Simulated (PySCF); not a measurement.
## At (astatine, neutral): UHF calculation

Configuration: [Xe] 4f14 5d10 6s2 6p5, 2P determinant. Computed with PySCF 2.14 in aug-cc-pV5Z-PP with ECP60MDF, with scalar relativity through the core potential.

```json
{"Total energy": "-261.361478 hartree", "One-electron energy": "-454.4784 hartree", "Hartree (Coulomb) energy": "211.4516 hartree", "Exchange energy": "-18.3347 hartree", "⟨S²⟩": "0.7595", "⟨L²⟩": "2.043", "Sum of ⟨r⟩": "35.65 bohr", "Sum of ⟨r²⟩": "70.09 bohr²", "Traceless quadrupole moment −½Σ⟨3z² − r²⟩ along its main axis": "2.92 e·bohr²", "Time after the integrals": "3.4 s of wall time on 2 threads of Neoverse-V2 (shared host)"}
```

| shell | electrons | mean orbital energy (hartree) | spread (hartree) | rms radius, mean of both spins (bohr) |
| --- | --- | --- | --- | --- |
| 5s α | 1 | -7.81530 | 0 | 0.851 |
| 5s β | 1 | -7.80798 | 0 | 0.851 |
| 5p α | 3 | -5.10444 | 0.02082 | 0.960 |
| 5p β | 3 | -5.09861 | 0.00412 | 0.960 |
| 5d α | 5 | -1.82637 | 0.02542 | 1.20 |
| 5d β | 5 | -1.81964 | 0.01231 | 1.20 |
| 6s α | 1 | -0.97858 | 0 | 2.14 |
| 6s β | 1 | -0.89776 | 0 | 2.14 |
| 6p α | 3 | -0.39569 | 0.05464 | 2.81 |
| 6p β | 2 | -0.35933 | 0 | 2.81 |

Energies and moments cover only the electrons outside the core potential. Spin-orbit coupling, absent here, splits the open shell strongly.
